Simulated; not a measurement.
Results of a calculation; reference values are marked as such.
All-electron atom: Hf2+ in [Xe] 4f14 5d2. Level of theory: Dirac Kohn-Sham, AM05, spin-unpolarised, spherical densities, finite nucleus; open shells fill j = l - 1/2 first; Fermi nuclear charge, rms radius 5.347 fm (a radial shooting solver on a logarithmic mesh with Libxc functionals).

Spin-orbit splittings of the eigenvalues, e(l+1/2) - e(l-1/2), with zeta = 2 splitting/(2l+1) and mean radii in bohr:

\begin{tabular}{lrrrrr}
shell & occ. & splitting (eV) & zeta (eV) & <r> j=l-1/2 & <r> j=l+1/2 \\ \hline
2p & 6 & 1190 & 793.5 & 0.06615 & 0.07387 \\
3p & 6 & 255.0 & 170.0 & 0.1982 & 0.2126 \\
3d & 10 & 55.67 & 22.27 & 0.1864 & 0.1908 \\
4p & 6 & 58.54 & 39.03 & 0.4747 & 0.5078 \\
4d & 10 & 10.73 & 4.290 & 0.5287 & 0.5403 \\
4f & 14 & 1.747 & 0.4993 & 0.6701 & 0.6827 \\
5p & 6 & 7.836 & 5.224 & 1.264 & 1.372 \\
5d & 2 & 0.5833 & 0.2333 & 2.076 & 2.138 \\
6p & 0 & 0.8827 & 0.5885 & 3.604 & 3.846 \\
\end{tabular}

Run time: the calculation behind this took 0.18 s of wall time on one thread (processor not recorded).
